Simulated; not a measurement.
Species: Cn. Configuration: [Rn] 5f14 6d10 7s2 (a chosen configuration; the ground configuration is not known). Calculated with a radial shooting solver on a logarithmic mesh with Libxc functionals: scalar-relativistic Kohn-Sham, PBE, spin-unpolarised, spherical densities, finite nucleus; Fermi nuclear charge, rms radius 6.07 fm (estimated from 0.836 A^(1/3) + 0.57 fm).

Normalised radial functions P(r) = r R(r), r in bohr:

r,5p,7s
0.001546,0.0266,0.0606
0.002478,0.0533,0.0673
0.003941,0.1034,0.0650
0.006268,0.1920,0.0456
0.01005,0.3318,0.0008
0.01598,0.4867,-0.0608
0.02542,0.5163,-0.0951
0.04043,0.1660,-0.0287
0.06481,-0.5394,0.1127
0.1031,-0.5569,0.0634
0.1639,0.6899,-0.1700
0.2628,0.5623,0.0428
0.418,-1.4237,0.2040
0.6648,-1.2427,-0.3139
1.057,-0.2151,-0.0608
1.695,-0.0061,0.6589
2.696,0.0000,0.6302
4.288,0.0000,0.2395
6.874,0.0000,0.0338

5p: eigenvalue -489.92 eV, 3 radial nodes at r = 0.0455, 0.130, 0.300 bohr, <r> = 0.525 bohr, 90 % of the charge inside 0.742 bohr. 7s: eigenvalue -9.266 eV, 6 radial nodes at r = 0.0101, 0.0446, 0.116, 0.251, 0.509, 1.10 bohr, <r> = 2.46 bohr, 90 % of the charge inside 3.63 bohr.

The calculation behind this took 0.18 s of wall time on one thread (processor not recorded).
